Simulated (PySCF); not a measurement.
Magnetic shielding above rings: a mixed set.

Definitions: NICS(0) = −σiso at the ring centroid; NICS(1) = −σiso and NICS(1)zz = −σzz at ±1 Å along the ring normal z. Level: GIAO PBE0/pcSseg-1 (PySCF, non-relativistic, gas phase) on the GFN2-xTB geometries, one conformer each. Atom numbers follow the mapped SMILES.

Question: Order these rings by mean NICS(1)zz, lowest (most negative) first (ppm).
A. ring C2–C3–C4–C5–O8 in `[CH3:1][C@@H:2]1[CH2:3][CH2:4][C@H:5]([CH2:6][Cl:7])[O:8]1`
B. ring C2–C3–N7–N8–N9 in `[CH3:1][c:2]1[c:3]([CH:4]([CH3:5])[CH3:6])[n:7][n:8][n:9]1[CH3:10]`
C. ring C4–C5–C6–C7–N8–C9 in `[SH:1][SiH2:2][SiH2:3][c:4]1[cH:5][cH:6][cH:7][n:8][cH:9]1`
D. ring N5–C6–C7–N9–N10 in `[CH3:1][CH2:2][CH2:3][CH2:4][n:5]1[cH:6][c:7]([CH3:8])[n:9][n:10]1`
E. ring C3–C4–C5–C6–C7–C11 in `[CH3:1][O:2][c:3]1[cH:4][cH:5][cH:6][c:7]([C:8](=[O:9])[Cl:10])[cH:11]1`
F. ring S2–C3–C4–C5–C9–C10 in `[O:1]=[S@:2]1[CH2:3][CH2:4][C@H:5]([CH:6]([Cl:7])[Cl:8])[CH2:9][CH2:10]1`
G. ring C4–C6–C7–C8 in `[CH3:1][O:2][CH2:3][C@@:4]1([CH3:5])[CH:6]=[CH:7][C:8]1=[O:9]`

Answer: D (-32.0), B (-30.8), C (-28.2), E (-26.0), A (-5.8), G (-1.1), F (2.9).

| SMILES | ring | NICS(0) | NICS(1) | NICS(1)zz | HOMA | rms pucker (Å) | ring atoms with four or more neighbours |
| --- | --- | --- | --- | --- | --- | --- | --- |
| CCCCn1cc(C)nn1 | 5-membered ring with 3 N; formal bonds all aromatic | -12.0 | -12.7 | -32.0 | 0.95 | 0.00 | 0 |
| Cc1c(C(C)C)nnn1C | 5-membered ring with 3 N; formal bonds all aromatic | -12.2 | -12.9 | -30.8 | 0.95 | 0.00 | 0 |
| S[SiH2][SiH2]c1cccnc1 | 6-membered ring with N; formal bonds all aromatic | -6.5 | -11.0 | -28.2 | 0.99 | 0.00 | 0 |
| COc1cccc(C(=O)Cl)c1 | 6-membered carbocycle; formal bonds all aromatic | -9.3 | -11.1 | -26.0 | 0.99 | 0.00 | 0 |
| C[C@@H]1CC[C@H](CCl)O1 | 5-membered ring with O; formal bonds all single | -7.7 | -3.5 | -5.8 | – | 0.15 | 4 |
| COC[C@@]1(C)C=CC1=O | 4-membered carbocycle; formal bonds 1 double, 3 single | 5.2 | -2.5 | -1.1 | – | 0.00 | 1 |
| O=[S@]1CC[C@H](C(Cl)Cl)CC1 | 6-membered ring with S; formal bonds all single | -4.8 | -3.2 | 2.9 | – | 0.29 | 5 |

NICS(0) gives another order. The isotropic NICS(1) gives another order. HOMA uses Krygowski's 1993 parameters; it is left out where a ring has a four-coordinate atom, a triple bond, no multiple bond or a kind of bond without parameters. NICS(1) and NICS(1)zz are means over the two faces.

Run times: 7 timed runs behind this (PBE0/pcSseg-1 NMR shielding; inputs of 18 to 23 atoms) took 33 s to 1.8 min of wall time each (median 68 s), on one thread of Arm Neoverse N1 or Arm Neoverse V1 (where recorded). Some hosts were shared with other jobs.
